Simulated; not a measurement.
Reactions of C₄H₈Cl₂ (`CC(Cl)CCCl`).

Calculated with an electronic-structure code (gas phase, PBE0-D4/def2-TZVP geometries, no zero-point term in ΔE). CCSD(T)/CBS is the MP2 limit (def2-TZVPP, def2-QZVPP) plus CCSD(T) − MP2 in def2-TZVPP, frozen cores. This one scheme is used for every species. Double bonds are as drawn, so ΔE can hold a change between cis and trans. Functionals use def2-TZVPP. def2 core potentials past Kr. For I outer-core shells are correlated without core-valence functions, which leaves a few kJ/mol of doubt a bond. One conformer a species, not always the lowest.

```json
{"reaction": "`CC(Cl)CCCl` + `F[SiH]1CS1` → `C[Si]1(F)CS1` + `ClCCCCl`", "CCSD(T)/CBS(def2) (kJ/mol)": "-41"}
{"reaction": "`CC(Cl)CCCl` + H₂ → `CCCl` + `CCCl`", "CCSD(T)/CBS(def2) (kJ/mol)": "-48"}
{"reaction": "`CC(Cl)CCCl` + `[CH3][AlH][SiH3]` → `[SiH3][AlH][CH2]CCl` + `CC(C)Cl`", "CCSD(T)/CBS(def2) (kJ/mol)": "8"}
{"reaction": "`CC(Cl)CCCl` + H₂O → `CC(O)Cl` + `CCCl`", "CCSD(T)/CBS(def2) (kJ/mol)": "38"}
{"reaction": "`CC(Cl)CCCl` + `Cl[SiH2]I` → `ClC[SiH](Cl)I` + `CC(C)Cl`", "CCSD(T)/CBS(def2) (kJ/mol)": "?"}
{"reaction": "`CC(Cl)CCCl` + HCl → `ClCCCl` + `CCCl`", "CCSD(T)/CBS(def2) (kJ/mol)": "34"}
{"reaction": "`CC(Cl)CCCl` + `N/C=C/C=O` → `CN/C=C/C=O` + `ClCCCCl`", "CCSD(T)/CBS(def2) (kJ/mol)": "?"}
```

(1) Fill in the missing values. (Estimate.)

Largest T1 diagnostic: 0.016, for `N/C=C/C=O`.

## Answers

(1) Computed: `CC(Cl)CCCl` + `Cl[SiH2]I` → `ClC[SiH](Cl)I` + `CC(C)Cl`: -33.7 kJ/mol; `CC(Cl)CCCl` + `N/C=C/C=O` → `CN/C=C/C=O` + `ClCCCCl`: +41.2 kJ/mol.

Wall-clock times of runs on species here (2 to 14 atoms): CCSD(T)/def2-QZVPP single point (4 runs), 0.15 to 18 s each on 2 threads, plus one NVIDIA H100 GPU for one of the runs; PBE0-D4/def2-TZVP vibrational analysis (14 runs), 0.15 s to 3.6 min each on 2 to 4 threads, plus one NVIDIA H100 GPU for one of the runs. They ran on various AMD EPYC, Arm Neoverse and Intel Xeon processors (where recorded). Some hosts and some GPUs were shared, and the program was a development build.
